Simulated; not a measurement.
`C=N[CH2][GeH3]` + `[NH2][GeH3]` → `[GeH3][NH][GeH3]` + `C=NC`  (ligand exchange at a Ge–C bond)

Calculated with an electronic-structure code (gas phase, PBE0-D4/def2-TZVP geometries, no zero-point term in ΔE). CCSD(T)/CBS adds triple-zeta CCSD(T) − MP2 to the extrapolated MP2 energy (def2 sets, frozen cores). Functionals use def2-TZVPP. For Ge outer-core shells are correlated without core-valence functions, which leaves a few kJ/mol of doubt a bond. Scalar relativity is left out up to krypton. Each species was taken in one conformer, which may not be the lowest.

`C=N[CH2][GeH3]`:

Z-matrix (Å, degrees):
```
C
N 1 1.432
Ge 1 1.975 2 109.2
H 1 1.093 2 109.3 3 -116.1
H 1 1.101 2 113.8 3 122.1
C 2 1.260 1 118.6 3 -110.4
H 3 1.535 1 110.1 2 -58.2
H 3 1.538 1 108.8 2 62.1
H 3 1.540 1 109.1 2 -178.6
H 6 1.089 2 119.3 1 178.5
H 6 1.099 2 123.2 1 -1.6
```

`[NH2][GeH3]`:

Z-matrix (Å, degrees):
```
Ge
N 1 1.843
H 1 1.536 2 106.9
H 1 1.548 2 114.5 3 -120.5
H 1 1.536 2 106.8 3 119.0
H 2 1.011 1 113.7 3 59.1
H 2 1.011 1 113.6 3 -176.9
```

`[GeH3][NH][GeH3]`:

Z-matrix (Å, degrees):
```
Ge
N 1 1.837
H 1 1.538 2 108.1
H 1 1.546 2 113.1 3 120.6
H 1 1.536 2 106.5 3 -119.6
Ge 2 1.837 1 123.9 3 164.1
H 2 1.010 1 113.9 3 -49.7
H 6 1.538 2 108.1 1 -164.1
H 6 1.546 2 113.1 1 75.3
H 6 1.536 2 106.5 1 -44.5
```

`C=NC`:

Z-matrix (Å, degrees):
```
C
N 1 1.439
H 1 1.093 2 109.0
H 1 1.093 2 109.1 3 116.1
H 1 1.100 2 113.7 3 -121.9
C 2 1.257 1 117.9 3 121.5
H 6 1.090 2 119.4 1 -179.9
H 6 1.100 2 123.2 1 0.1
```

| level | ΔE (kcal/mol) | difference from CCSD(T)/CBS |
| --- | --- | --- |
| PBE-D4 | -3.9 | 1.9 |
| ωB97X-V | -6.1 | -0.3 |
| PBE | -3.9 | 1.9 |
| PBE0 | -4.8 | 1.0 |
| HF/def2-TZVPP | -9.0 | -3.2 |
| CCSD/def2-TZVPP | -6.5 | -0.7 |
| CCSD(T)/def2-TZVPP | -6.3 | -0.5 |
| HF/def2-QZVPP | -9.2 | -3.4 |
| MP2/def2-QZVPP | -5.9 | -0.1 |
| SCS-MP2/def2-QZVPP | -6.8 | -1.0 |
| CCSD(T)/CBS | -5.8 | 0 |

Largest T1 diagnostic among the species: 0.012.

In def2-TZVPP, CCSD(T) changes the Hartree–Fock value by +2.7 kcal/mol (the triples alone add +0.3 kcal/mol) and MP2 changes it by +2.8 kcal/mol. From PBE to PBE0 (25 % exact exchange), in def2-TZVPP and without D4, ΔE moves by −0.9 kcal/mol.

CCSD(T)/CBS has its own doubt, a few kJ/mol and more with outer-core shells, so smaller differences from it don't rank the levels.

Wall times of runs on species here (7 to 11 atoms): PBE-D4/def2-TZVPP single point (4 runs), 1.2 to 2.3 s each; PBE0-D4/def2-TZVPP single point (4 runs), 1.4 to 2.9 s each; wB97X-V/def2-TZVPP single point (4 runs), 4.2 to 7.5 s each; PBE0-D4/def2-TZVP relaxation (4 runs), 9 to 32 s each; PBE0-D4/def2-TZVP vibrational analysis (3 runs), 38 to 94 s each; CCSD(T)/def2-TZVPP single point (4 runs), 19 s to 2.7 min each. They ran on 2 to 4 threads of Arm Neoverse V1 (where recorded). Some hosts were shared, so the times are rough. The program was a development build.
